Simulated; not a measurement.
Question: The table gives one normalised radial function P(r) = r R(r) (large component) of Og in [Rn] 5f14 6d10 7s2 7p6 (r in bohr). All-electron calculation, Dirac Kohn-Sham, PBE, spin-unpolarised, spherical densities, point nucleus. Program: a radial shooting solver on a logarithmic mesh with Libxc functionals.

| r | P |
|---|---|
| 0.000689 | 0.0000 |
| 0.0009489 | 0.0000 |
| 0.001307 | 0.0000 |
| 0.001785 | 0.0001 |
| 0.002458 | 0.0003 |
| 0.003386 | 0.0007 |
| 0.004662 | 0.0017 |
| 0.006421 | 0.0040 |
| 0.008842 | 0.0091 |
| 0.01218 | 0.0200 |
| 0.01677 | 0.0421 |
| 0.02291 | 0.0813 |
| 0.03155 | 0.1452 |
| 0.04345 | 0.2254 |
| 0.05983 | 0.2799 |
| 0.0824 | 0.2257 |
| 0.1135 | -0.0017 |
| 0.1563 | -0.2978 |
| 0.2152 | -0.3377 |
| 0.294 | 0.0593 |
| 0.4049 | 0.5115 |
| 0.5575 | 0.3298 |
| 0.7678 | -0.4271 |
| 1.057 | -0.9776 |
| 1.456 | -0.9000 |
| 2.005 | -0.4942 |
| 2.762 | -0.1715 |
| 3.773 | -0.0376 |
| 5.195 | -0.0042 |
| 7.155 | -0.0002 |
| 9.853 | 0.0000 |

Which n and l does it have? It may be an empty orbital.

Answer: n = 6, l = 2: the number of nodes gives n - l - 1 = 3, the rise at small r points to l (this Dirac orbital starts as r^gamma with gamma = sqrt((l + 1)^2 - (Z/c)^2) = 2.87; the j = 5/2 orbital of l + 1 starts with the same power, but with a smaller coefficient, and then steepens), and the extent must fit the shell. The curve is that of 6d5/2; the two j differ most near the nucleus, where j = l - 1/2 has the larger amplitude, and in heavy atoms j = l - 1/2 is also the more compact. 6d5/2: eigenvalue -32.034 eV, 3 radial nodes at r = 0.113, 0.284, 0.649 bohr, <r> = 1.35 bohr, 90 % of the charge inside 1.96 bohr.

Time and hardware: the run behind this took 0.26 s (wall time) on one thread (processor not recorded).
